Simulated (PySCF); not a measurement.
How methods differ on the ionisation energy of Np⁵²⁺

Np⁵²⁺ [Kr] 4d5 (6S) → Np⁵³⁺ [Kr] 4d4 (5D), as a difference of total energies. Calculation: PySCF 2.14, in an even-tempered Gaussian basis (18 s from 6.9 bohr⁻², ratio 2.5; 14 p from 9 bohr⁻², ratio 2.5; 8 d from 9 bohr⁻², ratio 2.5; 4 f from 40 bohr⁻², ratio 2.7; 3 g from 60 bohr⁻², ratio 2.7); scalar relativity by spin-free X2C-1e. The calculations carry no spin-orbit coupling.

```csv
method,ionisation energy (eV)
UHF,3079.5
MN15,3075.9
BHandHLYP,3079.6
```

Spin-orbit coupling is strong in these open shells (close to jj coupling). The scalar numbers leave it out and a first-order estimate fails, so it can dominate the gap to the real levels.

Breit and QED terms and the two-electron picture change are absent.

For comparison: 3041 ± 4 eV (theoretical estimate listed by NIST; NIST Atomic Spectra Database, ionization energies).
